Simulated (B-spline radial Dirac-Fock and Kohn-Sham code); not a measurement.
# Dipole and non-dipole photoemission parameters of Sg⁵⁺ 4p1/2

System: Sg⁵⁺, configuration 1s2 2s2 2p6 3s2 3p6 3d10 4s2 4p6 4d10 4f14 5s2 5p6 5d10 5f14 6s2 6p6 6d1 (predicted ground configuration); threshold 2261.4 eV (orbital energy of the model). Model: Dirac-Hartree-Slater photoionisation with a Latter tail; cross sections with all multipoles, angular parameters from the dipole term and its interference with E2. Program: a radial finite-basis atomic code.

Input file task.json (cfg lists n, l and occupation; rrms is the nuclear radius in fm):

```json
{"items": [{
  "Z": 106,
  "q": 5,
  "cfg": [[1, 0, 2], [2, 0, 2], [2, 1, 6], [3, 0, 2], [3, 1, 6], [3, 2, 10], [4, 0, 2], [4, 1, 6], [4, 2, 10], [4, 3, 14], [5, 0, 2], [5, 1, 6], [5, 2, 10], [5, 3, 14], [6, 0, 2], [6, 1, 6], [6, 2, 1]],
  "A": 269,
  "rrms": 5.9666,
  "do": "xps",
  "hv": [59.8, 80, 105.0, 111.0, 150, 199.0, 200, 298.0, 300, 310.0, 347.0, 441.0, 522.0, 532.0, 600, 607.0, 674.0, 744.0, 914.0, 1340.0, 1486.9, 1830.0, 2000, 2560.0, 4000, 5600.0, 5960.0, 8820.0, 9970.0, 12400.0]
}]}
```

Command: `python xray2_run.py task.json out`

For linearly polarised light dσ/dΩ = σ/(4π) [1 + β P₂(cos θ) + (δ + γ cos²θ) sin θ cos φ], with θ from the polarisation vector and φ the angle between the beam and the projection of the electron momentum on the plane normal to the polarisation.

```
hν (eV)  σ (kb)      β      γ       δ
   2560    9.81  0.112  0.263   0.277
   4000    8.04  1.264  1.039  -0.002
   5600    5.88  1.535  0.543  -0.026
   5960       ?      ?      ?       ?
   8820    3.25  1.661  0.079  -0.024
   9970    2.69  1.671  0.039  -0.022
  12400    1.90  1.674  0.061  -0.019
```

Q: Give the values at 5960 eV.

A: σ = 5.49 kb, β = 1.564, γ = 0.455, δ = -0.026.

Values without a named source are computed, but for edge energies of neutral atoms, which are taken from tables.
